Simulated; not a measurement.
Vertical ionisation energy (eV) of eight silicon and germanium compounds: PBE beside CAM-B3LYP, computed with an electronic-structure code for isolated molecules in the bases named; differences from unrounded values. The eight are the first of their class met in an unordered collection, after screening for sound electronic states; none was chosen by its value. Functionals give these values as differences of separate SCF runs (ΔSCF), EOM-CCSD as a root; each molecule has one DFT geometry for both levels.

| molecule | basis | CAM-B3LYP |
|---|---|---|
| C3H9ClOSi, SMILES COC[Si@H](C)Cl | def2-SVPD | 10.08 |
| CH₇FN₂Si, SMILES CN[Si@H](N)F | def2-TZVPD | 9.48 |
| C₂H₁₂N₂Si₂, SMILES CN([SiH3])[Si@@H](C)N | def2-SVPD | 8.54 |
| C4H10OSi, SMILES C[C@@]1([SiH3])CCO1 | def2-SVPD | 9.03 |
| C₂H₁₀O₂Si₂, SMILES CC([SiH2]O)[SiH2]O | def2-SVPD | 9.94 |
| CH₁₀N₂Si₃, SMILES N[Si@@H]1N[SiH2]C[SiH2]1 | def2-SVPD | 9.11 |
| C3H10OSi2, SMILES [Si@@H]1(C)C[SiH2]CO1 | def2-SVPD | 9.60 |
| Si(F)(Br)(NH2)2 (BrFH₄N₂Si), SMILES Br[Si](N)(F)N | def2-SVPD | 10.31 |

Question: Estimate the PBE values and say how PBE differs from CAM-B3LYP over the set. (An estimate is asked for; the answer gives what the named calculation found.)

Answer: 
```json
[
 {"molecule": "C3H9ClOSi, SMILES COC[Si@H](C)Cl", "PBE": "9.29", "difference": "-0.79"},
 {"molecule": "CH₇FN₂Si, SMILES CN[Si@H](N)F", "PBE": "8.98", "difference": "-0.50"},
 {"molecule": "C₂H₁₂N₂Si₂, SMILES CN([SiH3])[Si@@H](C)N", "PBE": "8.11", "difference": "-0.43"},
 {"molecule": "C4H10OSi, SMILES C[C@@]1([SiH3])CCO1", "PBE": "8.57", "difference": "-0.46"},
 {"molecule": "C₂H₁₀O₂Si₂, SMILES CC([SiH2]O)[SiH2]O", "PBE": "9.22", "difference": "-0.72"},
 {"molecule": "CH₁₀N₂Si₃, SMILES N[Si@@H]1N[SiH2]C[SiH2]1", "PBE": "8.42", "difference": "-0.69"},
 {"molecule": "C3H10OSi2, SMILES [Si@@H]1(C)C[SiH2]CO1", "PBE": "9.06", "difference": "-0.54"},
 {"molecule": "Si(F)(Br)(NH2)2 (BrFH₄N₂Si), SMILES Br[Si](N)(F)N", "PBE": "9.48", "difference": "-0.84"}
]
```
PBE lies below CAM-B3LYP in 8 and above it in 0 of the eight; the mean signed difference is -0.62 and the largest -0.84 eV.
